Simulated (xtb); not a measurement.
B(CCH)(F)(H) (C₂H₂BF), SMILES B(F)C#C. All values are semi-empirical tight-binding results from xtb (GFN2-xTB unless named), good for trends rather than for accurate numbers. The structure is a stationary point at GFN2-xTB.

Optimised geometry:

Bond lengths (Å): B1–C2 1.513, B1–F5 1.316, B1–H6 1.175, C2–C3 1.205, C3–H4 1.052. Angles (°): C2–B1–F5 119.5, C2–B1–H6 123.1, F5–B1–H6 117.4, B1–C2–C3 179.7, C2–C3–H4 179.9.

Computed properties:
```
Item                                           Result
--------------------------------------  -------------
point group as xtb finds it                        Cs
orbital gap                                   4.20 eV
dipole moment                                  1.52 D
zero-point energy                       20.6 kcal/mol
G − E(el) at 298.15 K (modified RRHO)    4.0 kcal/mol
static polarisability (D4 model)           35.2 bohr³
solvation energy, GFN2-xTB/ALPB(water)  -1.7 kcal/mol
solvation energy, GFN2-xTB/ALPB(thf)    -4.0 kcal/mol
```

Computed IR lines (harmonic; lines under 4 % of the strongest left out, lines within 3 cm⁻¹ merged):
ν (cm⁻¹): 677 (w), 750 (m), 895 (w), 1042 (w), 1289 (vs), 2206 (m), 2611 (m) (against the strongest line: vs over 80 %, s over 45 %, m over 15 %, w over 4 %, vw less)

Computed atomic charges and the Wiberg bond orders between heavy atoms:
charges (e) B1 0.38, C2 -0.09, C3 -0.06, H4 0.09, F5 -0.25, H6 -0.07. Bond orders B1–C2 1.06, C2–C3 2.87, B1–F5 1.14.
